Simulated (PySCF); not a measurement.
## Structure elucidation problem

Molecular formula: C6H8O2Si. Simulated spectra:

1H NMR (400 MHz, computed): δ 7.38 (d, 1H), 6.82 (t, 1H), 5.23 (m, 1H), 5.01 (m, 2H), 2.35 (s, 3H).

13C{1H} NMR (computed): δ 196.4 (C), 164.8 (C), 160.9 (CH), 108.2 (CH), 98.9 (CH), 28.9 (CH3).

Method: GIAO PBE0/pcSseg-1 shieldings, GFN2-xTB structure, in PySCF 2.14.0 with density-fitted response routines (no solvent model, one computed conformer, no relativistic terms, equivalent nuclei averaged).

Chemical shifts δ = σref − σ; 1H (31.72 ppm) and 13C (186.93 ppm) vs TMS, all at this level.

**Question.** Which of these isomers gave the spectra?
A. C=C(C#C[SiH2]C)C(=O)O
B. C[SiH2]C1C(=O)C=CC1=O
C. CC(=O)C1=C[SiH2]C=CO1
D. C#CC(=O)C[SiH2]OC=C
E. O=CCC1=C[SiH2]C=CO1
F. COC(=O)C1=CC=C[SiH2]1

**Answer.** C. 

- Rings plus π bonds: 4 (1 ring in the answer).
- 6 carbon signals for 6 carbons: no two carbons are equivalent.
- Carbon types of the structure: 2 × C, 3 × CH, 1 × CH3, leaving 2 H on heteroatoms.
- δC 196.4: ketone carbonyl carbon; low-lying n→π* states of the double bond to the heteroatom give a large paramagnetic term (-257 ppm).
- δC 164.8, 160.9: alkene carbon bearing oxygen; an sp2 carbon further deshielded by the attached heteroatom.
- δC 108.2: β carbon of a C=C–C=O unit.
- δC 98.9: β carbon of an enol-ether or enamine type C=C; the O or N lone pair pushes π density onto this β carbon and shields it.
- δH 7.38: hydrogen on an alkene carbon bearing oxygen; a vinylic proton, deshielded by the sp2 carbon and the C=C anisotropy.

The others: C=C(C#C[SiH2]C)C(=O)O would give 4 signals for carbon-bound and other non-exchanging H, not 5; C#CC(=O)C[SiH2]OC=C would give 6 signals for carbon-bound and other non-exchanging H, not 5; O=CCC1=C[SiH2]C=CO1 would give 6 signals for carbon-bound and other non-exchanging H, not 5; C[SiH2]C1C(=O)C=CC1=O would give 4 carbon signals, not 6; COC(=O)C1=CC=C[SiH2]1 has carbons computed at 170.9, 166.3, 155.3, 146.5, 140.1, 49.9.

Shifts are as computed. Against solution values, carbons near 30 ppm lie about +3 ppm off and those near 130 ppm about +5 ppm. Of 1211 compounds with measured shifts, 218 miss one by over three times the rms of a fit or turn the order of signals round; such compounds aren't used in these exercises. No couplings were computed; multiplicities are counted from neighbouring protons, with m where these are inequivalent, close in shift, in a saturated or five-membered ring or joined by F or P, and br s for small geminal =CH2 splittings.

Cost: 6 timed runs behind this (PBE0/pcSseg-1 NMR shielding; inputs of 17 atoms) needed 27 s to 1.9 min of wall time each (median 39 s), on one thread of various AMD EPYC, Arm Neoverse and Intel Xeon processors. The hosts were shared, so the times are rough.
